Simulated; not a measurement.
Ideal-gas functions of CH4AlFGe, SMILES `F[CH]1[AlH][GeH2]1` at 298.15 K and 1 bar, from a frequency run at PBE0-D4/def2-TZVP.

Molar mass 134.63 g/mol, point group C1 (symmetry number 1), electronic degeneracy 1, moments of inertia 116.893, 177.399, 279.209 u Å². Harmonic wavenumbers (cm⁻¹, unscaled): 175, 220, 289, 318, 339, 428, 487, 577, 582, 633, 848, 864, 1114, 1294, 1921, 2108, 2129, 2959.

Use S(trans) = R[1.5 ln M + 2.5 ln T − 1.1517]; rotational temperatures θ = 24.2544 K / I; S(rot) = R[ln(√π/σ · √(T³/θAθBθC)) + 1.5]; for each mode x = 1.438777 ν̃/T, S = R[x/(eˣ − 1) − ln(1 − e⁻ˣ)] and H = RT x/(eˣ − 1); 1 cm⁻¹ = 0.0119627 kJ/mol; R = 8.31446 J/(mol·K).

By hand: the entropy, in J/(mol·K).

Translation 170.0. Rotation: θ = 0.2075, 0.1367, 0.0869 K, giving 113.3. Vibration, mode by mode: 9.96, 8.20, 6.19, 5.52, 5.09, 3.62, 2.89, 2.05, 2.02, 1.66, 0.72, 0.67, 0.25, 0.12, 0.01, 0.00, 0.00, 0.00, in all 49.0. Electronic 0.0. Sum 332.3 J/(mol·K).

By hand: H − E and G − E in kJ/mol, counted from the electronic energy.

Zero-point energy ½ × 17285 × 0.0119627 = 103.4; thermal vibration 9.2; translation, rotation and pV give 4 RT = 9.9. H − E = 122.5 kJ/mol, and G − E = 122.5 − 298.15 × 332.3/1000 = 23.4 kJ/mol.

Vibration gives 15 % of the entropy. The sum counts one conformer and one mirror image; others add a mixing term.

Wall-clock times of runs on this molecule (8 atoms): PBE0-D4/def2-TZVP relaxation, 54 s; PBE0-D4/def2-TZVP vibrational analysis, 2.8 min. They ran on 2 threads of Arm Neoverse V1. The hosts were shared, and the program was a development build.
